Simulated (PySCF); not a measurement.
C2H6ClFSi, SMILES F[C@@H](Cl)C[SiH3]. Atoms are numbered in the order given.

```xyz
11

F     -1.1005    -1.3613     0.3877
C     -0.9710    -0.2699    -0.4172
Cl    -1.1322     1.2224     0.5986
C      0.3607    -0.3016    -1.1337
Si     1.9159    -0.2457    -0.0281
H     -1.8319    -0.2482    -1.1019
H      0.4067     0.5373    -1.8466
H      0.3908    -1.2305    -1.7296
H      1.7873    -1.1845     1.1187
H      3.0676    -0.6675    -0.8783
H      2.1700     1.1325     0.4702
```
Charge 0, spin multiplicity 1.

Geometry: B3LYP-D3(BJ)/def2-SVP. The structure was generated by enumeration; whether it is a known compound was not checked. The values are those of a single conformer.

Level of theory: M06-2X/def2-TZVP in PySCF.

Atomic charges (e):

```
atom  Löwdin  meta-Löwdin    IAO
----  ------  -----------  -----
F1      0.13        -0.30  -0.31
C2     -0.60         0.26   0.22
Cl3     0.29        -0.13    [?]
C4     -0.42        -0.46    [?]
Si5     0.26         0.50   0.64
H6      0.13         0.13    [?]
H7      0.16         0.13   0.16
H8      0.16         0.13   0.16
H9     -0.03        -0.08    [?]
H10    -0.03        -0.10    [?]
H11    -0.03        -0.09    [?]
```

Q: Fill in the missing entries. (The exact figures need the calculation; the answer reports its results.)

A: 
- Cl3, IAO: -0.12
- C4, IAO: -0.57
- H6, IAO: 0.16
- H9, IAO: -0.12
- H10, IAO: -0.13
- H11, IAO: -0.12

Computed Mayer and Wiberg (Löwdin basis) orders of the bonds:
```json
[
 {"bond": "F1–C2", "Mayer": "1.02", "Wiberg": "1.70"},
 {"bond": "C2–Cl3", "Mayer": "1.10", "Wiberg": "1.57"},
 {"bond": "C2–C4", "Mayer": "0.97", "Wiberg": "1.31"},
 {"bond": "C4–Si5", "Mayer": "0.94", "Wiberg": "1.13"},
 {"bond": "C2–H6", "Mayer": "0.97", "Wiberg": "0.87"},
 {"bond": "C4–H7", "Mayer": "0.93", "Wiberg": "0.84"},
 {"bond": "C4–H8", "Mayer": "0.93", "Wiberg": "0.83"},
 {"bond": "Si5–H9", "Mayer": "0.97", "Wiberg": "0.96"},
 {"bond": "Si5–H10", "Mayer": "0.96", "Wiberg": "0.95"},
 {"bond": "Si5–H11", "Mayer": "0.96", "Wiberg": "0.96"}
]
```
